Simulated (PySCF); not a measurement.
**Correlation energy of S (sulfur, neutral)**

[Ne] 3s1 3p5, high-spin 3P determinant (an excited configuration). Calculation: PySCF 2.14, in dyall-av3z (19s12p3d2f, 84 functions); no relativity, point nucleus. Frozen: [Ne]; 6 electrons correlated; the 26 highest virtual orbitals of each spin left out.

| level | correlation energy (mhartree) |
| --- | --- |
| CCSD | -212.62 |
| (T) | -22.51 |
| CCSD(T) | -235.13 |

Diagnostics: T1 = 0.031, D1 = 0.0690, largest double amplitude 0.203.

Question: Is a single reference adequate?

Answer: Not fully. T1 exceeds 0.03, a sign that the reference determinant is poor. A double-excitation amplitude exceeds 0.15, a sign of near-degeneracy.
